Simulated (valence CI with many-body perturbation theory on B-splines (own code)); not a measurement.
Results of a calculation; reference values are marked as such.
Sensitivity of CI+MBPT for Pa LII

Level of theory: relativistic CI+MBPT: four valence electrons over a frozen Dirac-Fock core [Kr], radial functions for each j: 6 s, 6 p, 5 d, 5 f, 1 g, with the one-electron correlation potential Σ1, the two-electron term Σ2, the three-electron term Σ3, Breit, model QED; selected CI, second order for the rest, scaled by the run's own slope (own B-spline code, finite nucleus).

No measured spectrum was set against this ion. As an estimate, large intervals hold to a few tenths of a per cent, small ones and those within an open d or f shell to about a per cent. Only levels of the ground parity were solved; by the run's estimate the other parity begins above the list, which can be wrong where configurations are misplaced.

The reference run has the lowest level (4d3/2^4) J=0 and an ionisation energy of 2969.33 eV. Its largest variational space holds 8952 state functions.

Levels are named by their leading jj configuration (3d3/2^4 stands for four electrons in 3d with j = 3/2), which in mixed levels can hold well under half, so a name can repeat and another be missing. Letters in brackets count levels of one name in rising energy.

Changed runs:
A. highest l in the core sums 6 → 5
B. highest l in the core sums 6 → 7
C. size limit of the variational space 10000 → 6000
D. start configuration 4d4 → 5d4 (bad on purpose)

Excitation energies of the reference run in cm⁻¹, and shifts in cm⁻¹:

```
                    Level  Reference      A       B     C
      (4d3/2^3 4d5/2) J=1     403336   +4.4    -8.3  +0.1
      (4d3/2^3 4d5/2) J=4     457509    +16    -7.7  +0.1
      (4d3/2^3 4d5/2) J=2     470399   +4.7    -7.9     0
      (4d3/2^3 4d5/2) J=3     483051   +5.4    -7.7  -0.1
(4d3/2^2 4d5/2^2) J=2 [a]     843275    +16     -16     0
(4d3/2^2 4d5/2^2) J=0 [a]     844423    +20     -16     0
(4d3/2^2 4d5/2^2) J=4 [a]     859801    +24     -16  +0.1
(4d3/2^2 4d5/2^2) J=3 [a]     865242    +15     -16     0
    (4d3/2^2 4d5/2^2) J=5     883852    +28     -16  +0.2
    (4d3/2^2 4d5/2^2) J=6     899421    +37     -15  +0.1
    (4d3/2^2 4d5/2^2) J=1     903491    +17     -15  +0.1
(4d3/2^2 4d5/2^2) J=3 [b]     915012    +20     -15     0
   Ionisation energy (eV)    2969.33  +0.06  -0.026     0
```

Run D: It gave no result: the start configuration must fill the lowest shells above the core. The program said: "5d is not the lowest shell of its kind above the core".

Cost: 4 of the runs behind this took 34 to 39 s of wall time each, on one thread of Arm Neoverse V1. The hosts were shared with other jobs, which can slow a run.
